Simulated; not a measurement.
A geometry optimisation was started from the structure below. F2H4OSi2 (intended: SMILES F[SiH2]O[SiH2]F), force-field geometry of the drawing.

```xyz
9

F      2.8842    -0.5538     0.1432
Si     1.3343     0.1004     0.2554
O      0.2210    -0.9460    -0.5367
Si    -1.3281    -0.2144    -0.3687
F     -1.8261    -0.2768     1.2425
H      0.9813     0.2379     1.6778
H      1.3327     1.4247    -0.3872
H     -1.3037     1.1824    -0.8344
H     -2.2956    -0.9545    -1.1919
```
Charge 0, spin multiplicity 1.

Q: Describe the outcome of relaxing it with PBE0/def2-TZVP, restricted.

A: After 32 energy evaluations the energy has fallen by 19.8 kcal/mol and the intended bonds are there. The end point (C2): very flat minimum (lowest mode 18 cm⁻¹; its symmetry is not resolved).

Final geometry:
```xyz
9

F      2.4637    -0.4802    -0.6709
Si     1.5068     0.1695     0.4225
O     -0.0006    -0.3765     0.1790
Si    -1.5070    -0.2176    -0.3998
F     -2.4612     0.2394     0.7894
H      1.9694    -0.2766     1.7501
H      1.5593     1.6363     0.2425
H     -1.5529     0.8370    -1.4353
H     -1.9776    -1.5313    -0.8776
```

Bonds are judged by distance (1.2 times the sum of covalent radii, 1.32 for bridging hydrogen, 1.5 where pieces are held stiffly; atoms across a flat four-ring of two O, N, S or halogen bridges, and doubly bridged s-block atoms, are not joined).
